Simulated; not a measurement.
C₁₀H₁₂CoF₆O₆⁺, that is cis-Co(H2O)2(tfac)2 with one electron fewer. Total charge 1; quintet. Geometry PBE-D4/def2-SVP, that of the neutral quartet; atoms count from 1.

```xyz
35

Co    0.292   -1.319   -0.485
O    -0.951   -2.857   -1.432
H    -0.834   -2.386   -2.290
H    -1.822   -2.532   -1.126
O     2.143   -2.499   -0.521
H     1.979   -2.769    0.413
H     2.782   -1.765   -0.417
O    -1.415   -0.335   -0.025
C    -1.619    0.157    1.136
C    -2.577    1.322    1.219
C    -0.980   -0.290    2.330
C    -0.049   -1.334    2.379
C     0.504   -1.781    3.743
F     0.085   -3.034    4.030
F     0.123   -0.976    4.760
F     1.855   -1.798    3.714
O     0.412   -2.016    1.402
H    -3.319    1.263    0.401
H    -1.988    2.254    1.075
H    -3.085    1.392    2.199
H    -1.250    0.198    3.274
O     0.154   -0.675   -2.402
C     0.209    0.557   -2.739
C    -0.312    0.900   -4.115
C     0.713    1.590   -1.902
C     1.258    1.377   -0.625
C     1.655    2.607    0.213
F     0.734    2.785    1.199
F     1.704    3.751   -0.506
F     2.853    2.432    0.800
O     1.429    0.274   -0.009
H    -1.391    0.645   -4.171
H     0.203    0.275   -4.872
H    -0.181    1.968   -4.371
H     0.688    2.619   -2.279
```

Single mean-field runs in def2-TZVP are fitted with def2-universal-jkfit.

(1) Estimate the Mulliken populations of the heavy atoms from the PBE0/def2-TZVP orbitals of the program.

(2) Where does the spin sit?

(3) And the Mayer bond orders between heavy atoms (over 0.3)?

Answers

(1) 
```
atom  charge (e)  spin (α − β)  d electrons
 Co1        0.64          3.00         7.23
  O2       -0.51          0.05            –
  O5       -0.52          0.05            –
  O8       -0.38          0.19            –
  C9        0.39         -0.04            –
 C10       -0.39          0.01            –
 C11       -0.32          0.20            –
 C12        0.32         -0.05            –
 C13        0.44          0.01            –
 F14       -0.13          0.00            –
 F15       -0.14          0.00            –
 F16       -0.14          0.00            –
 O17       -0.40          0.17            –
 O22       -0.42          0.14            –
 C23        0.44         -0.03            –
 C24       -0.40          0.01            –
 C25       -0.36          0.19            –
 C26        0.29         -0.04            –
 C27        0.45          0.01            –
 F28       -0.15          0.00            –
 F29       -0.14          0.00            –
 F30       -0.12          0.00            –
 O31       -0.38          0.16            –
```
Mulliken values depend strongly on the basis.

(2) Summed by element: Co 3.00, O 0.76, H -0.02, C 0.26, F 0.00, of 4 unpaired in all. Largest on single atoms: Co1 3.00, C11 0.20, O8 0.19.

(3) Co1–O2 0.42 (2.19 Å); Co1–O5 0.43 (2.19 Å); Co1–O8 0.53 (2.02 Å); Co1–O17 0.53 (2.01 Å); Co1–O22 0.51 (2.03 Å); Co1–O31 0.52 (2.01 Å); O8–C9 1.40 (1.28 Å); C9–C10 1.01 (1.51 Å); C9–C11 1.22 (1.43 Å); C11–C12 1.39 (1.40 Å); C12–C13 1.01 (1.54 Å); C12–O17 1.38 (1.28 Å); C13–F14 1.16 (1.35 Å); C13–F15 1.15 (1.35 Å); C13–F16 1.15 (1.35 Å); O22–C23 1.40 (1.28 Å); C23–C24 0.99 (1.51 Å); C23–C25 1.25 (1.42 Å); C25–C26 1.39 (1.40 Å); C26–C27 1.01 (1.54 Å); C26–O31 1.40 (1.28 Å); C27–F28 1.11 (1.36 Å); C27–F29 1.15 (1.35 Å); C27–F30 1.18 (1.34 Å).
